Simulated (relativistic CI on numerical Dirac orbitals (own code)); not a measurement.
# Level scheme of Rn XXIV

These numbers are calculated, not measured: Dirac-Coulomb-Breit CI, KLI orbitals optimised for each configuration, model QED (radiative potential, 1s self-energy scaled to tabulated hydrogen-like ionisation energies), unscaled Slater integrals (own radial code, finite nucleus).

Configurations in the expansion (outside the closed core [Kr] 4d10): 4f14 5s2 5p, 4f14 5s 5p2, 4f14 5s2 5d, 4f14 5s 5p 5d, 4f14 5s2 5f, 4f13 5s2 5p2, 4f14 5s 5p 5f, 4f14 5s2 5g, 4f14 5p2 5d, 4f14 5s2 6s, 4f14 5s 5d2, 4f14 5s 5p 5g, 4f13 5s2 5p 5d, 4f14 5s2 6p, 4f14 5p2 6s, 4f14 5s 5p 6s, 4f14 5s 5d 6s, 4f14 5s2 6d, 4f14 5s 5p 6p, 4f14 5p3, 4f13 5p4, 4f14 5p 5d2, 4f14 5d3, 4f14 5d2 5f, 4f13 5p2 5d2, 4f14 5p 5f2, 4f14 5d 5f2, 4f14 5f3, 4f13 5p2 5f2, 4f14 5p2 5f, 4f13 5p3 5f, 4f14 5s 5d 5f. Double excitations out of closed p, d and f shells are left out; levels of such configurations are missing from the list, as are those of other unlisted configurations, and high levels can miss mixing partners. These lack a partner that the ground configuration has and come out too high: 4f13 5s2 5p 5d, 4f14 5s2 5g, 4f14 5s2 6s, 4f14 5s2 6p, 4f14 5s2 6d.

The lowest level is 4f14 5s2 5p 2P°_1/2, with 99 % of that term; Hund's rules for 4f14 5s2 5p give 2P° with J = 1/2, in agreement.

```csv
No.,Configuration,Term,J,E (eV),%,Next component (%)
1,4f14 5s2 5p,2P°,1/2,0.000,99,
2,4f14 5s2 5p,2P°,3/2,43.331,99,
3,5s 5p2(3P),4P,1/2,53.973,61,27 2S
4,5s 5p2(3P),4P,3/2,89.950,92,6 2D
5,5s 5p2(1D),2D,5/2,94.779,55,43 4P
6,5s 5p2(1D),2D,3/2,101.453,66,28 2P
7,5s 5p2(3P),2P,1/2,103.278,71,25 4P
8,4f13 5p2(1S),2F°,7/2,119.768,35,20 4F°
9,4f13 5p2(1S),2F°,5/2,127.268,39,30 4G°
10,4f14 5s2 5d,2D,3/2,133.487,90,8 4f14 5s 5p2 2P
11,5s 5p2(3P),4P,5/2,133.743,46,28 2D
12,4f14 5s2 5d,2D,5/2,144.549,72,17 4f14 5s 5p2 2D
13,5s 5p2(1S),2S,1/2,146.503,69,16 2P
14,5s 5p2(3P),2P,3/2,148.896,61,27 2D
15,4f14 5p3,2P°,3/2,156.195,43,27 2D°
16,4f13 5p2(3P),4F°,9/2,160.234,55,32 4G°
17,4f13 5p2(3P),2F°,5/2,161.118,44,32 4F°
18,4f13 5p2(3P),2G°,7/2,162.404,42,35 4D°
19,4f13 5p2(1D),2H°,11/2,163.121,64,35 4G°
20,4f13 5p2(1D),2P°,3/2,163.140,60,21 2D°
21,4f13 5p2(1D),2D°,5/2,163.851,72,16 4D°
22,4f13 5p2(1D),2F°,7/2,164.682,67,21 4D°
23,4f13 5p2(1D),2G°,9/2,165.259,69,18 4G°
24,4f13 5p2(3P),4F°,3/2,166.509,74,18 2D°
25,4f13 5p2(3P),4G°,7/2,168.634,43,29 2F°
26,4f13 5p2(3P),4G°,5/2,169.232,53,20 2D°
27,4f13 5p2(1D),2P°,1/2,169.787,67,33 4D°
28,4f13 5p2(1D),2H°,9/2,170.309,61,22 2G°
29,4f13 5p2(1D),2D°,3/2,171.814,67,30 4D°
30,4f13 5p2(1D),2G°,7/2,172.079,59,15 2F°
31,4f13 5p2(1D),2F°,5/2,172.556,54,20 4D°
32,4f14 5s 5p 5d,4F°,3/2,176.794,80,14 2D°
33,4f14 5s 5p 5d,4F°,5/2,180.387,51,20 2D°
34,4f14 5s 5p 5d,4D°,3/2,187.678,37,23 4P°
35,4f14 5s 5p 5d,4D°,1/2,187.734,64,28 2P°
36,4f14 5s 5p 5d,4P°,5/2,188.477,29,24 4D°
37,4f14 5p3,4S°,3/2,191.547,33,24 4f14 5s 5p 5d 2D°
38,4f14 5s 5p 5d,4F°,7/2,191.670,52,25 2F°
39,4f14 5p3,2D°,5/2,193.067,25,23 4f14 5s 5p 5d 4P°
40,4f14 5p3,2D°,5/2,201.481,56,41 4f14 5s 5p 5d 2F°
41,4f14 5p3,2P°,1/2,202.466,93,6 4f14 5s 5p 5d 2P°
42,4f14 5s 5p 5d,2P°,3/2,203.374,29,29 4f14 5p3 2D°
43,4f13 5p2(3P),4G°,11/2,206.714,64,35 2H°
44,4f13 5p2(1D),2G°,9/2,206.886,56,32 4F°
45,4f13 5p2(1D),2F°,7/2,207.078,62,27 4F°
46,4f13 5p2(3P),2D°,3/2,207.357,60,26 2P°
47,4f13 5p2(1D),2D°,5/2,208.129,49,28 2F°
48,4f13 5p2(1S),2F°,7/2,212.971,58,25 2G°
49,4f13 5p2(1D),2F°,5/2,213.053,46,33 4F°
50,4f13 5p2(3P),4D°,3/2,213.809,45,33 2D°
51,4f13 5p2(3P),4D°,1/2,214.043,67,32 2P°
52,4f13 5p2(3P),2G°,9/2,214.243,40,33 2H°
53,4f13 5p2(1D),2G°,7/2,214.845,33,31 2F°
54,4f13 5p2(1S),2F°,5/2,220.204,68,16 4G°
55,4f14 5s 5p 5d,4D°,5/2,224.720,52,19 4F°
56,4f14 5s 5p 5d,4P°,1/2,224.773,87,12 4D°
57,4f14 5s 5p 5d,4D°,3/2,224.823,41,39 4P°
58,4f14 5s 5p 5d,4F°,7/2,225.709,40,39 4D°
59,4f14 5s 5p 5d,4F°,9/2,226.694,100,
60,4f14 5s 5p 5d,2D°,3/2,231.214,51,28 4P°
61,4f14 5s 5p 5d,2F°,5/2,233.084,48,22 2D°
62,4f14 5s 5p 5d,4P°,5/2,233.350,34,31 2D°
63,4f14 5s 5p 5d,2D°,3/2,233.745,40,21 2P°
64,4f14 5s 5p 5d,2F°,7/2,237.121,39,33 4D°
65,4f14 5s 5p 5d,2F°,7/2,237.271,91,4 4F°
66,4f14 5s 5p 5d,2P°,1/2,237.534,74,20 4D°
67,5p2(3P) 5d,4F,3/2,241.280,38,36 2D
68,4f14 5s 5p 5d,2P°,1/2,243.493,89,4 4f14 5p3 2P°
69,4f14 5s 5p 5d,2D°,5/2,245.456,60,24 4f14 5s2 5f 2F°
70,4f14 5s 5p 5d,2P°,3/2,245.994,80,7 2D°
```

Energies count from the lowest computed level; ° marks odd parity. Percentages are summed over parent terms; the parents shown are those of the largest component, closed shells are left out there.

The mean weight of the leading LS term, summed over parents, in these 70 levels is 59 %, and that of the leading jj configuration (from the same eigenvectors) 90 %, so jj coupling describes them better and the LS labels are nominal.

At this charge energies of transitions that change n are usually good to better than 1 %, and those within a shell (Δn = 0) to a few per cent.

LS names give the leading component of a level, which can be under half, so a name can repeat, a term be missing and a line seem to break the LS rules.

The calculation behind this needed 6.5 s of wall time on one thread of Arm Neoverse V2. The host was shared with other jobs.
